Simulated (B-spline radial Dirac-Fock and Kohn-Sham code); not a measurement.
These are calculated numbers from a B-spline atomic structure program; the model is relaxed Dirac-Fock hole states (ΔSCF) with Breit and QED corrections and a finite nucleus. Free neutral atoms.

**Question.** Order these X-ray lines by photon energy, lowest first.
A. Ba Kβ1
B. Np Lγ3
C. Xe Kβ2''
D. Pd Kα1
E. Tm Kα1
F. Fm Lβ4

**Answer.** F (20799.4 eV), D (21175.6 eV), B (21341.0 eV), C (34394.3 eV), A (36372.5 eV), E (50738.6 eV).

**Question.** Order these X-ray lines by photon energy, lowest first.
A. Kr Kβ2''
B. Ir Lγ4
C. Zr Kα1
D. Nb Kα2
E. Pa Lη
F. Gd Lγ5

**Answer.** F (7542.0 eV), B (13377.2 eV), A (14312.5 eV), E (14940.9 eV), C (15773.4 eV), D (16519.5 eV).
